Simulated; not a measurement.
Reaction (redistribution): `FC#C[TeH]` + `C=[C](N)[AlH2]` → `C=C(N)[TeH]` + `FC#[C][AlH2]`

Program: an electronic-structure code. Geometries: PBE0-D4/def2-TZVP. ΔE: electronic, gas phase. CCSD(T)/CBS adds triple-zeta CCSD(T) − MP2 to the extrapolated MP2 energy (def2 sets, frozen cores). DFT in def2-TZVPP. B3LYP here is the variant with VWN-RPA as its local correlation; programs differ in this. Elements past krypton have def2 core potentials. For Te outer-core shells are correlated without core-valence functions, which leaves a few kJ/mol of doubt a bond. One conformer a species, not always the lowest.

Is it downhill or uphill in electronic energy at CCSD(T)/CBS, and by how much? (Best estimate.)

The program gave: Downhill: ΔE = -65.7 kJ/mol.

What do these levels give: r2SCAN-D4, B3LYP-D4, MP2/def2-TZVPP, CCSD(T)/def2-TZVPP, HF/CBS(def2), CCSD/CBS(def2)? (An estimate is asked.)

Computed: r2SCAN-D4 -66.6, B3LYP-D4 -61.3, MP2/def2-TZVPP -68.8, CCSD(T)/def2-TZVPP -64.4, HF/CBS(def2) -60.1, CCSD/CBS(def2) -64.2 kJ/mol.

Largest T1 diagnostic among the species: 0.013.

In def2-TZVPP, CCSD(T) changes the Hartree–Fock value by −3.5 kJ/mol (the triples alone add −1.4 kJ/mol) and MP2 changes it by −8.0 kJ/mol.

Wall times of runs on species here (5 to 10 atoms): PBE0-D4/def2-TZVPP single point (4 runs), 1.7 to 3.4 s each; CCSD(T)/def2-TZVPP single point (4 runs), 21 to 82 s each. They ran on 2 to 4 threads of Arm Neoverse V1 or Arm Neoverse V2. The hosts were shared, so the times are rough. The program was a development build.
